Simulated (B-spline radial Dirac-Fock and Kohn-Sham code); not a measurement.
Model: relaxed Dirac-Fock hole states (ΔSCF) with Breit and QED corrections and a finite nucleus. Program: a B-spline atomic structure program. No correlation.

Q: An atom or ion in its tabulated ground configuration has these computed binding energies (the last is its least bound level). Which is it?

```
level  binding energy (eV)
   L3               4615.4
   M2                991.1
   M4                688.0
   N2                200.7
   N3                189.6
   N4                105.7
 O2,3                49.53
```

A: I⁴⁺: Z = 53 with 49 electrons, [Kr] 4d10 5s2 5p1.

Q: An atom or ion in its tabulated ground configuration has these computed binding energies (the last is its least bound level). Which is it?

```tsv
level	binding energy (eV)
1s	23084.4
2s	5375.7
2p	5211.1
```

A: Mo³⁷⁺: Z = 42 with 5 electrons, [He] 2s2 2p1. The hydrogen-like estimate √(E/Ry) = 41.2 for the K level lies 0.8 below Z (screening lowers it, relativity raises it); the outermost level, at 5211.1 eV, fixes the charge.

Q: Identify the element and charge state from the binding energies below (tabulated ground configuration; the least bound level is included).

```csv
level,binding energy (eV)
1s,57847.4
2p1/2,11101.6
2p3/2,10246.9
3s,4098.6
3p1/2,3900.3
3p3/2,3703.2
3d,3376.3
```

A: Ho⁴²⁺: Z = 67 with 25 electrons, [Ar] 3d7. The hydrogen-like estimate √(E/Ry) = 65.2 for the K level lies 1.8 below Z (screening lowers it, relativity raises it); the outermost level, at 3376.3 eV, fixes the charge.

Q: An atom or ion in its tabulated ground configuration has these computed binding energies (the last is its least bound level). Which is it?

| level | binding energy (eV) |
| --- | --- |
| 3d5/2 | 4156.3 |
| 4s | 1834.8 |
| 4p3/2 | 1356.4 |
| 4f7/2 | 617.4 |
| 5s | 530.1 |
| 5p1/2 | 454.5 |
| 5f | 133.8 |

A: Cm⁹⁺: Z = 96 with 87 electrons, [Xe] 4f14 5d10 5f5 6s2 6p2.

Q: An atom or ion in its tabulated ground configuration has these computed binding energies (the last is its least bound level). Which is it?

```csv
level,binding energy (eV)
1s,60963.0
2s,11681.3
3p3/2,3369.8
3d3/2,3012.0
3d5/2,2965.6
4s,1745.3
4p,1613.2
```

A: Tm³⁶⁺: Z = 69 with 33 electrons, [Ar] 3d10 4s2 4p3. The hydrogen-like estimate √(E/Ry) = 66.9 for the K level lies 2.1 below Z (screening lowers it, relativity raises it); the outermost level, at 1613.2 eV, fixes the charge.
